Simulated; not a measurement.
Question: Species: Lv I. Configuration: [Rn] 5f14 6d10 7s2 7p4 (a chosen configuration; the ground configuration is not known). All-electron calculation, scalar-relativistic Kohn-Sham, r2SCAN, spin-unpolarised, spherical densities, finite nucleus; meta-GGA in the generalised Kohn-Sham scheme; Fermi nuclear charge, rms radius 6.12 fm (estimated from 0.836 A^(1/3) + 0.57 fm). Program: a radial shooting solver on a logarithmic mesh with Libxc functionals. Some entries of the table are withheld. Estimate them.

orbital  occ.  eigenvalue (eV)  <1/r> (bohr^-1)
1s          2        -212204.5            206.4
2s          2        -44056.18            48.70
2p          6        -32177.51            32.97
3s          2        -11942.16            17.14
3p          6              (1)            12.94
3d         10              (2)            11.53
4s          2        -3492.439            7.450
4p          6        -2471.164              (3)
4d         10        -1793.791            5.261
4f         14        -1185.142            4.880
5s          2        -947.0556              (4)
5p          6        -606.4949            2.836
5d         10        -355.6086            2.434
6s          2        -193.4612            1.646
5f         14        -127.7498            2.020
6p          6         -96.4796            1.259
6d         10         -27.2007           0.9230
7s          2         -22.1721           0.6607
7p          4          -5.3590           0.4170

Answer: 
(1) 3p eigenvalue (eV): -8784.226
(2) 3d eigenvalue (eV): -7007.634
(3) 4p <1/r> (bohr^-1): 5.914
(4) 5s <1/r> (bohr^-1): 3.524

Time and hardware: the calculation behind this took 0.2 s of wall time on one thread (processor not recorded).
